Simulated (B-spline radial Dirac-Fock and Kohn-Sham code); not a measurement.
**Auger decay of the 2s hole in Db⁷⁺**

System: Db⁷⁺ in the configuration [Rn] 5f12 (tabulated as the ground configuration, which this calculation does not bear out).

Input file task.json (cfg lists n, l and occupation; rrms is the nuclear radius in fm):

```json
{"items": [{
  "Z": 105,
  "q": 7,
  "cfg": [[1, 0, 2], [2, 0, 2], [2, 1, 6], [3, 0, 2], [3, 1, 6], [3, 2, 10], [4, 0, 2], [4, 1, 6], [4, 2, 10], [4, 3, 14], [5, 0, 2], [5, 1, 6], [5, 2, 10], [5, 3, 12], [6, 0, 2], [6, 1, 6]],
  "A": 268,
  "rrms": 5.9599,
  "do": ["binding", "quiet", "decay"],
  "holes": ["K", "L1", "L2", "L3", "M1", "M2", "M3", "M4", "M5", "N1", "N2", "N3", "N4", "N5", "N6", "N7"]
}]}
```

Launch: `python xray_run.py task.json out`

Level of theory: one-electron (LDA, Dirac) transition rates at Dirac-Fock energies; a radial B-spline solver. Kinetic energies are configuration averages from the vacuum level; the two-hole energies are estimated from single-hole states.

| transition | kinetic energy (eV) | width (meV) | share (%) |
| --- | --- | --- | --- |
| L1-L2N6 | – | 193 | 1.4 |
| L1-L2N7 | – | 258 | 1.9 |
| L1-L3M2 | 212.1 | 375 | 2.7 |
| L1-L2O1 | 296.4 | 105 | 0.8 |
| L1-L2O2 | 392.8 | 74.3 | 0.5 |
| L1-L3M3 | 2041.6 | 394 | 2.8 |
| L1-L3M4 | 2728.2 | 3250 | 23.4 |
| L1-L3M5 | 3071.6 | 3700 | 26.7 |
| L1-L3N1 | 5952.4 | 252 | 1.8 |
| L1-L3N2 | 6170.0 | 102 | 0.7 |
| L1-L3N3 | 6684.1 | 108 | 0.8 |
| L1-L3N4 | 7023.9 | 591 | 4.3 |
| L1-L3N5 | 7114.8 | 665 | 4.8 |
| L1-L3N6 | – | 301 | 2.2 |
| L1-L3N7 | – | 347 | 2.5 |
| L1-L3O4 | 8149.8 | 132 | 1.0 |
| L1-L3O5 | 8171.2 | 147 | 1.1 |
| L1-M1M1 | 14733.7 | 103 | 0.7 |
| L1-M1M2 | 15218.4 | 221 | 1.6 |
| L1-M1M3 | 17024.4 | 268 | 1.9 |
| L1-M1M4 | 17715.6 | 184 | 1.3 |
| L1-M1M5 | 18046.1 | 200 | 1.4 |
| L1-M2M5 | 18506.1 | 99.3 | 0.7 |
| L1-M4M5 | 21011.4 | 254 | 1.8 |

A dash stands for an energy that rests on an unreliable hole state.

Coster-Kronig rates are the weakest part of this model and often come out 1.5 to 2.5 times too large. The listed channels hold 89 % of the non-radiative rate. Summed by principal shells, of 13.9 eV in all: LLM 55.7 %, LLN 20.3 %, LMM 10.5 %, LLO 5.8 %, LMN 4.9 %, LMO 1.2 %.
